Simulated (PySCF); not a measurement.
C2H6Al2F4O2, neutral, multiplicity 1. Atoms are numbered in the order given.

```xyz
16

Al     0.0000     0.0000     1.3774
Al     0.0000     0.0000    -1.3774
O     -0.4560     1.1171     0.0000
C     -0.4719     2.5530     0.0000
H      0.0511     2.9205     0.8948
H     -1.5120     2.9093     0.0000
H      0.0511     2.9205    -0.8948
F      1.2430     0.6884     2.2389
F     -1.2430    -0.6884     2.2389
O      0.4560    -1.1171     0.0000
C      0.4719    -2.5530     0.0000
H     -0.0511    -2.9205    -0.8948
H     -0.0511    -2.9205     0.8948
H      1.5120    -2.9093     0.0000
F      1.2430     0.6884    -2.2389
F     -1.2430    -0.6884    -2.2389
```
Charge 0, spin multiplicity 1.

The structure is a stationary point at r2SCAN-D4/def2-SVP. The isomer is the one that the SMILES or the coordinates give; other isomers of the formula were not compared. One conformer was computed; it need not be the lowest.

Computed with PySCF with IEF-PCM-ωB97X/def2-SVP.

The values are the electrostatic part of the solvation free energy, E(continuum) − E(gas) at the gas-phase geometry, in a cavity of scaled van der Waals radii (PySCF's table); cavitation and dispersion terms are not included. A continuum can't describe solvent molecules that bind to the metal. In vacuum the orbital gap is 14.16 eV. The dipole moment in vacuum is 0.00 D.

```json
[
 {"solvent": "water", "ε": "78.36", "ΔG(elec) (kcal/mol)": "…", "dipole (D)": "…", "gap (eV)": "…"},
 {"solvent": "ethanol", "ε": "24.85", "ΔG(elec) (kcal/mol)": "-12.7", "dipole (D)": "0.00", "gap (eV)": "13.92"},
 {"solvent": "n-hexane", "ε": "1.88", "ΔG(elec) (kcal/mol)": "-5.0", "dipole (D)": "0.00", "gap (eV)": "14.06"}
]
```

### Question
What belongs in the gaps? (The exact figures need the calculation; the answer reports its results.)

### Answer

- water, ΔG(elec) (kcal/mol): -13.2
- water, dipole (D): 0.00
- water, gap (eV): 13.91
